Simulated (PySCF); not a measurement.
Where the electron goes

Species: C4H8F2OSi.
Cartesian coordinates in Å at the GFN2-xTB level; atoms count from 1:
```xyz
16
C4H8F2OSi angstrom
C      1.903   -0.272    0.097
C      0.736   -0.637    1.002
F      0.945   -0.072    2.261
Si    -0.986   -0.012    0.391
C     -0.896    1.911    0.314
O     -0.949    2.532   -0.717
C     -1.283   -0.616   -1.404
F     -1.058   -1.976   -1.501
H      1.936    0.801   -0.081
H      1.797   -0.788   -0.853
H      2.841   -0.575    0.558
H      0.728   -1.719    1.179
H     -2.027   -0.432    1.331
H     -0.770    2.453    1.272
H     -2.311   -0.449   -1.734
H     -0.613   -0.139   -2.125
```

The calculation used TDDFT CAM-B3LYP/def2-SVPD, vertical, gas phase, core orbitals frozen in the response in PySCF 2.14.0, density-fitted response routines.

Frontier orbitals with the atoms that hold most of them (Löwdin shares over 4%, at most four atoms; ? is withheld):

| orbital | ε (eV) | atoms |
| --- | --- | --- |
| HOMO-3 | -11.50 | F3 38%, C2 22%, C1 18%, H12 10% |
| HOMO-2 | -10.84 | Si4 21%, F8 20%, C7 18%, H13 14% |
| HOMO-1 | -10.00 | ? |
| HOMO | -8.72 | ? |
| LUMO | ? | C5 38%, O6 33%, Si4 12%, H14 6% |
| LUMO+1 | 0.95 | Si4 20%, C7 20%, F8 11%, H13 8% |
| LUMO+2 | 1.14 | Si4 23%, C5 16%, O6 8%, C1 8% |

**Question.** Which atoms hold the HOMO, and with what shares?

**Answer.** O6 (bonded to C) 49%; C5 (bonded to O, Si and H) 21%; Si4 (bonded to 3 C and H) 11%; H14 (bonded to C) 10%.

**Question.** Which atoms hold the HOMO-1, and with what shares?

**Answer.** C2 (bonded to C, F, Si and H) 21%; F3 (bonded to C) 18%; Si4 (bonded to 3 C and H) 17%; C7 (bonded to F, Si and 2 H) 14%. By element: carbon 35% or more, fluorine 18% or more, silicon 17%.

**Question.** What is the LUMO energy, and the HOMO–LUMO gap?

**Answer.** ε(LUMO) = -0.73 eV; the gap is 7.99 eV (0.2937 hartree).

**Question.** The HOMO–LUMO gap is 7.99 eV. Where does the response calculation put the lowest singlet, and from which orbitals?

**Answer.** S1 is at 3.19 eV (f = 0.0011), 4.81 eV below the gap, made of HOMO→LUMO (95%). 

**Question.** Give energy, strength and leading configuration of S1, S2, S4 and S5, and follow the Löwdin shares of the leading atoms from the occupied to the empty orbital.

**Answer.** 
- S1 (3.19 eV, f 0.0011), HOMO→LUMO (95%): O6 49% → 33%, C5 21% → 38%
- S2 (6.29 eV, f 0.034), HOMO-1→LUMO (97%): C2 21% → at most 7%, F3 18% → at most 7%, C5 at most 15% → 38%, O6 at most 15% → 33%
- S4 (6.83 eV, f 0.049), HOMO→LUMO+1 (75%): O6 49% → at most 8%, C5 21% → at most 8%, Si4 11% → 20%, C7 at most 10% → 20%
- S5 (7.03 eV, f 0.031), HOMO-2→LUMO (83%): Si4 21% → 12%, F8 20% → at most 7%, C5 at most 15% → 38%, O6 at most 15% → 33%

Hardware: one thread, Arm Neoverse N1 (aarch64), shared host with 64 logical CPUs at a one-minute load of 46. Cost: 1.9 min wall (grids of density and orbitals included), 1.1 GiB resident at most.

One conformer stands for the species.
